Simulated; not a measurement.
Results of a calculation; reference values are marked as such.
Species: Md. Configuration: [Rn] 5f12.5 7s2 7p0.5 (fractional occupations, a model configuration). Code: a radial shooting solver on a logarithmic mesh with Libxc functionals. Model: non-relativistic Kohn-Sham, PBE, spin-polarised, spherical densities, point nucleus; open shells are filled with parallel spins first (spin-orbit coupling, left out, can overturn this in heavy ions); relativity is left out, which matters for an element this heavy.

Radial electron density D(r) = 4 pi r^2 rho(r):

r (bohr)   D(r) (e/bohr)    spin D(r)
0.0009642          7.173  -0.00000251
0.001349           12.99  -0.00000448
0.001888           22.82  -0.00000763
0.002642           38.39   -0.0000120
0.003668           60.20   -0.0000160
0.005132           87.97   -0.0000141
0.007182           115.0    0.0000109
0.00997            130.4    0.0000918
0.01395            128.7     0.000281
0.01952            123.0     0.000573
0.02732            142.5     0.000744
0.03792            181.4     0.000634
0.05307            186.6      0.00365
0.07426            166.1       0.0307
0.1031             186.1        0.137
0.1442             168.4        0.377
0.2019             132.3        0.539
0.2825             143.3        0.216
0.3921             75.60       0.0469
0.5487             52.69         1.07
0.7678             46.25         1.88
1.066              22.16         1.33
1.492              11.32        0.472
2.087              4.051       0.0611
2.921              1.100       0.0334
4.054             0.7369        0.108
5.673             0.3700        0.102
7.939            0.07627       0.0350
11.02           0.007284      0.00532
15.42          0.0002488     0.000231

D(r) has 5 maxima, at r = 0.0112, 0.0463, 0.114, 0.263, 0.624 bohr, and minima at 0.0189, 0.0749, 0.195, 0.498 bohr, inside which lie 1.90, 11.37, 31.28, 61.94 electrons.

Time and hardware: the calculation behind this took 0.32 s of wall time on one thread (processor not recorded).
